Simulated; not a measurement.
Results of a calculation; reference values are marked as such.
Th3+, 87 electrons, occupied as [Rn] 5f1 (the NIST ground configuration). Code: a radial shooting solver on a logarithmic mesh with Libxc functionals. Model: Dirac Kohn-Sham, BLYP, spin-unpolarised, spherical densities, finite nucleus; open shells fill j = l - 1/2 first; Fermi nuclear charge, rms radius 5.7848 fm.

Unscreened Slater integrals over Kohn-Sham orbitals (cm^-1). Large and small components are both included. Empty in this configuration: 5f7/2.

integral          value
F0(5f5/2,5f5/2)  127080
F2(5f5/2,5f5/2)   62102
F4(5f5/2,5f5/2)   39954
F0(5f5/2,6p3/2)  110390
F2(5f5/2,6p3/2)   51811
G2(5f5/2,6p3/2)   38381
G4(5f5/2,6p3/2)   27726
F0(5f5/2,6p1/2)  118910
G2(5f5/2,6p1/2)   46900
F0(5f5/2,6s1/2)  126530
G3(5f5/2,6s1/2)   43682
F0(5f5/2,5f7/2)  125570
F2(5f5/2,5f7/2)   61306
F4(5f5/2,5f7/2)   39419
G2(5f5/2,5f7/2)   61256
G4(5f5/2,5f7/2)   39393
G6(5f5/2,5f7/2)   28677
F0(6p3/2,6p3/2)  101870
F2(6p3/2,6p3/2)   55937
F0(6p3/2,6p1/2)  107390
G2(6p3/2,6p1/2)   56083
F0(6p3/2,6s1/2)  111890
G1(6p3/2,6s1/2)   67106
F0(6p3/2,5f7/2)  109500
F2(6p3/2,5f7/2)   51889
G2(6p3/2,5f7/2)   39163
G4(6p3/2,5f7/2)   28176
F0(6p1/2,6p1/2)  114400
F0(6p1/2,6s1/2)  120280
G1(6p1/2,6s1/2)   82519
F0(6p1/2,5f7/2)  117780
G4(6p1/2,5f7/2)   33518
F0(6s1/2,6s1/2)  127500
F0(6s1/2,5f7/2)  125160
G3(6s1/2,5f7/2)   43685
F0(5f7/2,5f7/2)  124110
F2(5f7/2,5f7/2)   60573
F4(5f7/2,5f7/2)   38933
F6(5f7/2,5f7/2)   28335

Time and hardware: the calculation behind this took 0.14 s of wall time on one thread (processor not recorded).
